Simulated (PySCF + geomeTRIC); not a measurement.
A geometry relaxed with PBE0-D4/def2-TZVP in PySCF + geomeTRIC, charge 0, multiplicity 1:

```xyz
13

N     -1.5343     0.0777    -1.0311
C     -1.1838    -0.8124     0.0700
Si     0.1969    -0.0281     1.0938
Si     1.9569     0.5700    -0.3261
H     -1.9209     0.9473    -0.6868
H     -2.2314    -0.3385    -1.6356
H     -0.7765    -1.7397    -0.3466
H     -2.0235    -1.1048     0.7193
H     -0.3267     1.1908     1.7795
H      0.6486    -0.9788     2.1496
H      1.6154     1.7732    -1.1289
H      2.2642    -0.5556    -1.2506
H      3.1854     0.8711     0.4612
```

**Question.** Write the SMILES and the bond lengths and angles.

**Answer.** `NC[SiH2][SiH3]`
Bond lengths (Å): N1–C2 1.459, N1–H5 1.012, N1–H6 1.012, C2–Si3 1.889, C2–H7 1.095, C2–H8 1.101, Si3–Si4 2.339, Si3–H9 1.493, Si3–H10 1.491, Si4–H11 1.486, Si4–H12 1.489, Si4–H13 1.490. Bond angles (°): C2–N1–H5 111.1, C2–N1–H6 111.4, H5–N1–H6 107.1, N1–C2–Si3 109.3, N1–C2–H7 108.6, N1–C2–H8 115.1, Si3–C2–H7 106.6, Si3–C2–H8 110.4, H7–C2–H8 106.4, C2–Si3–Si4 109.1, C2–Si3–H9 109.4, C2–Si3–H10 109.9, Si4–Si3–H9 109.5, Si4–Si3–H10 111.4, H9–Si3–H10 107.6, Si3–Si4–H11 111.2, Si3–Si4–H12 109.8, Si3–Si4–H13 110.6, H11–Si4–H12 108.9, H11–Si4–H13 108.1, H12–Si4–H13 108.1.
